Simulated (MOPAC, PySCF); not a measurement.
[Mo(=O)(OCH3)4], neutral singlet in the gas phase. 

Cartesian coordinates (Å):
```xyz
22

Mo     0.4591     0.2295    -0.1239
O      1.8425     1.1847    -0.3676
O      1.0948    -1.5634     0.0893
C      1.9848    -2.0593     1.0634
H      3.0216    -1.6925     0.8819
H      1.9821    -3.1703     1.0424
H      1.6620    -1.7087     2.0724
O     -1.0234     1.4365    -0.1905
C     -1.4273     2.2620    -1.2594
H     -0.7120     3.1039    -1.4073
H     -2.4384     2.6740    -1.0532
H     -1.4586     1.6608    -2.1989
O      0.1831     0.2033     1.7693
C     -0.0143     1.3085     2.6226
H     -0.3224     0.9533     3.6293
H     -0.8137     1.9633     2.2018
H      0.9175     1.9129     2.7168
O     -0.1051    -0.3387    -1.8612
C      0.5877    -1.1265    -2.8018
H      1.4176    -0.5503    -3.2724
H     -0.1129    -1.4692    -3.5933
H      1.0259    -2.0147    -2.2876
```
Charge 0, multiplicity 1.

All levels are single points at this geometry (BP86-D3(BJ)/def2-SVP); Pople sets use spherical d functions. Orbital energies aren't observables, and empty levels follow the basis.

```
level                                     HOMO (eV)  LUMO (eV)  gap (eV)  dipole (D)  vertical IE, Delta-SCF (eV)
----------------------------------------  ---------  ---------  --------  ----------  ---------------------------
B3LYP-D3(BJ)/def2-TZVP in PySCF               -7.98      -3.36      4.61        0.21                            –
PBE-D3(BJ)/def2-TZVP in PySCF                 -6.65      -3.73      2.92        0.25                            –
TPSSh-D3(BJ)/def2-TZVP in PySCF               -7.38      -3.49      3.89        0.22                            –
B3LYP/6-311+G** (LANL2DZ on Mo) in PySCF      -7.99      -3.72      4.27        0.03                            –
B3LYP/6-31G* (LANL2DZ on Mo) in PySCF         -7.70      -3.37      4.33        0.05                         9.49
B3LYP/LANL2DZ in PySCF                        -7.75      -3.52      4.23        0.28                            –
BP86/6-31G* (LANL2DZ on Mo) in PySCF          -6.48      -3.77      2.71        0.02                            –
M06-2X/6-31G* (LANL2DZ on Mo) in PySCF        -9.49      -2.53      6.96        0.23                            –
PBE/6-31G* (LANL2DZ on Mo) in PySCF           -6.36      -3.65      2.70        0.02                            –
SVWN5/6-31G* (LANL2DZ on Mo) in PySCF         -6.49      -3.78      2.71        0.02                            –
AM1 in MOPAC                                 -11.02      -1.87      9.14        0.57                            –
PM6 in MOPAC                                 -10.25       0.30     10.54        0.39                            –
PM7 in MOPAC                                 -10.43      -0.20     10.23        0.62                            –
```
